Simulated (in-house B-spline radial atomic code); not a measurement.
The outermost shell (largest non-relativistic mean radius) with and without relativity; Dirac values are averaged over j. Computed with a B-spline radial code for spherical atoms: non-relativistic Hartree-Fock and Dirac-Hartree-Fock, averages of the configuration (point nuclei without relativity, finite nuclei with it).

For ions that NIST doesn't list, the configuration is carried over from the isoelectronic series.

```json
{"ion": "B3+", "configuration": "1s2", "outermost shell": "1s", "radius non-relativistic (bohr)": "0.32449", "radius Dirac (bohr)": "0.32436", "radius change (%)": "-0.039967", "level non-relativistic (eV)": "-259.650", "level Dirac (eV)": "-259.73", "spin-orbit splitting (eV)": "-"}
{"ion": "Fe3+", "configuration": "[Ar] 3d5", "outermost shell": "?", "radius non-relativistic (bohr)": "?", "radius Dirac (bohr)": "?", "radius change (%)": "?", "level non-relativistic (eV)": "?", "level Dirac (eV)": "?", "spin-orbit splitting (eV)": "?"}
{"ion": "Sr3+", "configuration": "[Ar] 3d10 4s2 4p5", "outermost shell": "4p", "radius non-relativistic (bohr)": "1.5082", "radius Dirac (bohr)": "1.4998", "radius change (%)": "-0.56006", "level non-relativistic (eV)": "-56.743", "level Dirac (eV)": "-56.922", "spin-orbit splitting (eV)": "1.3422"}
{"ion": "Pd3+", "configuration": "[Kr] 4d7", "outermost shell": "4d", "radius non-relativistic (bohr)": "1.2894", "radius Dirac (bohr)": "1.2991", "radius change (%)": "0.74854", "level non-relativistic (eV)": "-49.753", "level Dirac (eV)": "-49.095", "spin-orbit splitting (eV)": "0.59099"}
{"ion": "Ac3+", "configuration": "[Xe] 4f14 5d10 6s2 6p6", "outermost shell": "6p", "radius non-relativistic (bohr)": "1.9921", "radius Dirac (bohr)": "1.9205", "radius change (%)": "-3.5924", "level non-relativistic (eV)": "-45.547", "level Dirac (eV)": "-46.936", "spin-orbit splitting (eV)": "7.7046"}
{"ion": "Am3+", "configuration": "[Rn] 5f6", "outermost shell": "6p", "radius non-relativistic (bohr)": "1.7808", "radius Dirac (bohr)": "1.6741", "radius change (%)": "-5.9928", "level non-relativistic (eV)": "-51.606", "level Dirac (eV)": "-55.679", "spin-orbit splitting (eV)": "12.48"}
{"ion": "Cm3+", "configuration": "[Rn] 5f7", "outermost shell": "?", "radius non-relativistic (bohr)": "?", "radius Dirac (bohr)": "?", "radius change (%)": "?", "level non-relativistic (eV)": "?", "level Dirac (eV)": "?", "spin-orbit splitting (eV)": "?"}
{"ion": "Fl3+", "configuration": "[Rn] 5f14 6d10 7s1", "outermost shell": "7s", "radius non-relativistic (bohr)": "2.6534", "radius Dirac (bohr)": "2.0443", "radius change (%)": "-22.954", "level non-relativistic (eV)": "-32.616", "level Dirac (eV)": "-45.114", "spin-orbit splitting (eV)": "-"}
```

Q: Fill in the row of Fe3+.

A: outermost shell: 3d; radius non-relativistic (bohr): 0.9741; radius Dirac (bohr): 0.97787; radius change (%): 0.38728; level non-relativistic (eV): -53.755; level Dirac (eV): -53.43; spin-orbit splitting (eV): 0.17428.

Q: Fill in the row of Cm3+.

A: outermost shell: 6p; radius non-relativistic (bohr): 1.7545; radius Dirac (bohr): 1.6438; radius change (%): -6.3099; level non-relativistic (eV): -52.406; level Dirac (eV): -56.867; spin-orbit splitting (eV): 13.369.

Timing: 16 timed runs behind this took 0.02 to 2.3 s of wall time each (median 0.23 s), on one thread (processor not recorded).
